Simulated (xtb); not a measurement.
C₄H₅, charge +1, singlet, from a rough starting geometry (a state made from the parent by changing its charge); xtb 6.7.1 with GFN2-xTB.

Here is a job for xtb.
```
$ xtb mol.xyz --gfn 2 --chrg 1 --opt vtight --json

# file mol.xyz
9

C     -1.83677313     0.64343210    -0.00494938
C     -0.61954917     0.20389213     0.21835266
C      0.65355167    -0.31493312     0.53097632
C      1.51107430    -0.51988316    -0.45693047
H     -2.69941904     0.01962965    -0.08986810
H     -1.99936729     1.73845984    -0.10807139
H      0.81758508    -0.50995677     1.59774852
H      1.42378277    -0.29787329    -1.52564600
H      2.54055764    -0.89356941    -0.20985728
```

What the program printed (banner, timings and long lists left out):

```
   ID    Z sym.   atoms
    1    6 C      1-4
    2    1 H      5-9

           -------------------------------------------------
          |                Calculation Setup                |
           -------------------------------------------------

           -------------------------------------------------
          |                 G F N 2 - x T B                 |
           -------------------------------------------------

          ...................................................
          :                      SETUP                      :
          :.................................................:
          :  # basis functions                  21          :
          :  # atomic orbitals                  21          :
          :  # shells                           13          :
          :  # electrons                        20          :
          :  max. iterations                   250          :
          :  Hamiltonian                  GFN2-xTB          :
          :  restarted?                      false          :
          :  GBSA solvation                  false          :
          :  PC potential                    false          :
          :  electronic temp.          300.0000000     K    :
          :  accuracy                    1.0000000          :
          :  -> integral cutoff          0.2500000E+02      :
          :  -> integral neglect         0.1000000E-07      :
          :  -> SCF convergence          0.1000000E-05 Eh   :
          :  -> wf. convergence          0.1000000E-03 e    :
          :  Broyden damping             0.4000000          :
          :  net charge                          1          :
          :  unpaired electrons                  0          :
          ...................................................

 iter      E             dE          RMSdq      gap      omega  full diag
   1    -10.6962262 -0.106962E+02  0.759E+00    2.79       0.0  T
   2    -10.6853777  0.108484E-01  0.499E+00    2.31       1.0  T
   3    -10.6006273  0.847505E-01  0.420E+00    2.99       1.0  T
   4    -10.7365122 -0.135885E+00  0.736E-01    2.44       1.0  T
   5    -10.7393335 -0.282126E-02  0.216E-01    2.37       1.0  T
   6    -10.7395927 -0.259184E-03  0.924E-02    2.40       1.0  T
   7    -10.7396238 -0.311672E-04  0.569E-02    2.40       1.0  T
   8    -10.7396373 -0.134185E-04  0.146E-02    2.40       2.3  T
   9    -10.7396375 -0.246420E-06  0.495E-03    2.40       6.7  T
[...]
 * total energy  :   -10.5305794 Eh     change        0.2347606E-02 Eh
 * total energy  :   -10.5344435 Eh     change       -0.3864118E-02 Eh
 * total energy  :   -10.5341573 Eh     change        0.2862211E-03 Eh
 * total energy  :   -10.5349081 Eh     change       -0.7508461E-03 Eh
 * total energy  :   -10.5349317 Eh     change       -0.2362283E-04 Eh
 * total energy  :   -10.5349543 Eh     change       -0.2260766E-04 Eh
 * total energy  :   -10.5349696 Eh     change       -0.1525797E-04 Eh
 * total energy  :   -10.5349757 Eh     change       -0.6145355E-05 Eh
 * total energy  :   -10.5349772 Eh     change       -0.1513600E-05 Eh
 * total energy  :   -10.5349775 Eh     change       -0.2336214E-06 Eh
 * total energy  :   -10.5349776 Eh     change       -0.1488814E-06 Eh
 * total energy  :   -10.5349777 Eh     change       -0.2608017E-07 Eh
   *** GEOMETRY OPTIMIZATION CONVERGED AFTER 14 ITERATIONS ***
         :: total energy             -10.534977652513 Eh    ::
[...]
     3   6 C        2.886     0.018    27.605     8.614
     4   6 C        2.853     0.015    27.679     8.623
     5   1 H        0.925     0.229     0.962     1.534
     6   1 H        0.925     0.229     0.962     1.534
     7   1 H        0.925     0.152     1.381     1.838
     8   1 H        0.925     0.144     1.432     1.871
     9   1 H        0.926     0.155     1.356     1.821

 Mol. C6AA /au·bohr⁶  :        715.292241
 Mol. C8AA /au·bohr⁸  :      17792.356712
 Mol. α(0) /au        :         43.304076

Wiberg/Mayer (AO) data.
largest (>0.10) Wiberg bond orders for each atom

 ---------------------------------------------------------------------------
     #   Z sym  total        # sym  WBO       # sym  WBO       # sym  WBO
 ---------------------------------------------------------------------------
     1   6 C    3.984 --     2 C    2.215     6 H    0.814     5 H    0.814
     2   6 C    3.871 --     1 C    2.215     3 C    1.358     4 C    0.152
     3   6 C    3.976 --     4 C    1.639     2 C    1.358     7 H    0.913
     4   6 C    3.853 --     3 C    1.639     8 H    0.959     9 H    0.957
                             2 C    0.152
     5   1 H    0.947 --     1 C    0.814
     6   1 H    0.947 --     1 C    0.814
     7   1 H    0.977 --     3 C    0.913
     8   1 H    0.979 --     4 C    0.959
     9   1 H    0.976 --     4 C    0.957
 ---------------------------------------------------------------------------

Topologies differ in total number of bonds
Writing topology from bond orders to xtbtopo.mol

molecular dipole:
                 x           y           z       tot (Debye)
 q only:       -0.529       0.197      -0.055
   full:       -0.570       0.213      -0.068       1.555
molecular quadrupole (traceless):
                xx          xy          yy          xz          yz          zz
 q only:       10.713      -6.609      -5.096      -0.260      -0.136      -5.618
  q+dip:       12.613      -8.035      -6.288       0.516      -0.548      -6.325
   full:       10.876      -6.561      -4.717       0.058      -0.142      -6.159

optimized geometry written to: xtbopt.xyz

           -------------------------------------------------
          | TOTAL ENERGY              -10.534977652513 Eh   |
          | GRADIENT NORM               0.000073735125 Eh/α |
          | HOMO-LUMO GAP               2.482373399987 eV   |
           -------------------------------------------------

normal termination of xtb
```
